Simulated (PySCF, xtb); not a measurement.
Al(H)(OH)2(SH2) (AlH5O2S), SMILES S.[OH][AlH][OH] (of its parts, which are bonded in the computed structure), neutral, multiplicity 1.

GFN2-xTB (xtb) at its own geometry gives an orbital gap of 4.64 eV and a dipole moment of 2.71 D.

Geometry: PBE0-D3(BJ)/def2-SVP. One conformer was computed; it need not be the lowest.

Task: What does PBE0/def2-TZVP run with PySCF give? (Estimate from the structure and the level; the computed values follow.)

Result: gap 7.63 eV (levels -7.84 and -0.22 eV), dipole 1.64 D.
